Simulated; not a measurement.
Reactions of `CCBBO`.

Program: an electronic-structure code. Geometries: PBE0-D4/def2-TZVP. ΔE: electronic, gas phase. CCSD(T)/CBS is the MP2 limit (def2-TZVPP, def2-QZVPP) plus CCSD(T) − MP2 in def2-TZVPP, frozen cores. This one scheme is used for every species. DFT in def2-TZVPP. One conformer a species, not always the lowest. Close contacts that the SMILES don't draw, and that count in the energies: S···Si 2.66 Å in `C1[SiH2]SS1`; S···Si 2.68 Å in `C[SiH]1CSS1`.

```json
{"reaction": "`CCBBO` + `OCN[SiH3]` → `OBCO` + `CCBN[SiH3]`", "ωB97M-V (eV)": "-2.22", "CCSD(T)/CBS(def2) (eV)": "-2.22"}
{"reaction": "`CCBBO` + `C1[SiH2]SS1` → `C[SiH]1CSS1` + `CBBO`", "ωB97M-V (eV)": "-0.65", "CCSD(T)/CBS(def2) (eV)": "-0.63"}
{"reaction": "`CCBBO` + `[SiH3][AlH][Cl]` → `C[CH2][Al]([SiH3])[Cl]` + `BBO`", "ωB97M-V (eV)": "0.03", "CCSD(T)/CBS(def2) (eV)": "0.02"}
{"reaction": "`CCBBO` + `N[SiH3]` → `CCBN[SiH3]` + `BO`", "ωB97M-V (eV)": "-1.72", "CCSD(T)/CBS(def2) (eV)": "-1.72"}
{"reaction": "`CCBBO` + CH₃NH₂ → `CCBNC` + `BO`", "ωB97M-V (eV)": "-1.91", "CCSD(T)/CBS(def2) (eV)": "-1.89"}
{"reaction": "`CCBBO` + `BC[SiH2]CC` → `BC[SiH2]BO` + `CCBCC`", "ωB97M-V (eV)": "-0.13", "CCSD(T)/CBS(def2) (eV)": "-0.13"}
{"reaction": "`CCBBO` + `C=CS` → `C=CSCC` + `BBO`", "ωB97M-V (eV)": "0.33", "CCSD(T)/CBS(def2) (eV)": "0.30"}
{"reaction": "`CCBBO` + `CB[CH2][AlH2]` → `CC[BH][AlH2]` + `CBCBO`", "ωB97M-V (eV)": "0.18", "CCSD(T)/CBS(def2) (eV)": "0.17"}
{"reaction": "`CCBBO` → `CBCBO`", "ωB97M-V (eV)": "-1.14", "CCSD(T)/CBS(def2) (eV)": "-1.11"}
{"reaction": "`CCBBO` → `BB(C)OC`", "ωB97M-V (eV)": "0.40", "CCSD(T)/CBS(def2) (eV)": "0.42"}
```

Largest T1 diagnostic: 0.014, for `BC[SiH2]BO`.

Wall times of runs on species here (5 to 16 atoms): PBE0-D4/def2-TZVPP single point (23 runs), 0.6 to 14 s each on 2 to 4 threads, plus one NVIDIA H100 GPU for one of the runs; CCSD(T)/def2-TZVPP single point (23 runs), 2.5 s to 21 min each on 2 to 4 threads, plus one NVIDIA H100 GPU for one of the runs. They ran on various AMD EPYC, Arm Neoverse and Intel Xeon processors (where recorded). Some hosts and some GPUs were shared, and the program was a development build.
